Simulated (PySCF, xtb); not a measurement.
C2H11ClO2Si3, SMILES C[Si](C)(O[SiH3])O[SiH2]Cl.

GFN2-xTB (xtb) at its own geometry gives an orbital gap of 5.55 eV and a dipole moment of 1.95 D.

Geometry optimised at PBE0-D3(BJ)/def2-SVP. The structure was generated by enumeration, and PubChem lists no compound with its InChIKey, so it may never have been made. Other conformers were not sampled.

### Question
What does B3LYP/def2-SVP run with PySCF give? (Estimate from the structure and the level; the computed values follow.)

### Answer
gap 8.45 eV (levels -7.97 and 0.48 eV), dipole 1.26 D.
